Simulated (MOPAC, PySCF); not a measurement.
Constitutional and geometric isomers with formula CH3B2N. All species are isolated molecules in the gas phase. One relaxed conformer stands for each flexible species; it need not be the lowest. Strings in code marks are SMILES.

Quantity: electronic energy of isomers of CH3B2N relative to `B=NB=C`, in kJ/mol. Semi-empirical values (MOPAC) are differences of heats of formation.

Level 1: B3LYP/6-311+G** // PBE0-D3(BJ)/def2-TZVP (PySCF)
Level 2: PBE/6-31G* // PBE0-D3(BJ)/def2-TZVP (PySCF)
Level 3: HF/6-31G* // PBE0-D3(BJ)/def2-TZVP (PySCF)
Level 4: PM3 // PBE0-D3(BJ)/def2-TZVP (MOPAC)

```json
[
 {"species": "`[H]/B=C/N=B`", "level 1": "186.7", "level 2": "172.2", "level 3": "189.3", "level 4": "172.5"},
 {"species": "`BBC#N`", "level 1": "147.8", "level 2": "140.5", "level 3": "85.8", "level 4": "177.6"},
 {"species": "`BB=C=N`", "level 1": "282.0", "level 2": "259.4", "level 3": "304.6", "level 4": "307.2"}
]
```
